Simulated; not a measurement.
Reactions of CH₉AlSi₂, SMILES `C[SiH2][SiH2][AlH2]`.

Calculated with an electronic-structure code (gas phase, PBE0-D4/def2-TZVP geometries, no zero-point term in ΔE). CCSD(T)/CBS is the MP2 limit (def2-TZVPP, def2-QZVPP) plus CCSD(T) − MP2 in def2-TZVPP, frozen cores. This one scheme is used for every species. One conformer a species, not always the lowest. Close contacts that the SMILES don't draw, and that count in the energies: H···Al 2.01 Å in `[AlH2][SiH2][SiH2][SiH3]`.

```
                                                                                         reaction  MP2/CBS(def2) (kJ/mol)  CCSD(T)/CBS(def2) (kJ/mol)
                                        `C[SiH2][SiH2][AlH2]` + PH₃ → `[AlH2][SiH2]P` + `C[SiH3]`                     -17                         -12
                                          `C[SiH2][SiH2][AlH2]` + H₂ → `[AlH2][SiH2][SiH3]` + CH₄                     -23                         -29
                                      `C[SiH2][SiH2][AlH2]` + `BS` → `BS[SiH2][SiH2]C` + `[AlH3]`                     -49                         -37
`C[SiH2][SiH2][AlH2]` + `N[SiH2][SiH](F)[SiH3]` → `[AlH2][SiH2][SiH2][SiH3]` + `C[SiH](F)[SiH2]N`                     -32                         -30
```

Largest T1 diagnostic: 0.015, for `BS`.

Wall times of runs on species here (2 to 14 atoms): PBE0-D4/def2-TZVPP single point (13 runs), 0.05 to 5.5 s each; CCSD(T)/def2-TZVPP single point (13 runs), 0.1 s to 5.9 min each. They ran on 2 to 4 threads of various AMD EPYC, Arm Neoverse and Intel Xeon processors (where recorded). Some hosts were shared with other jobs. The program was a development build.
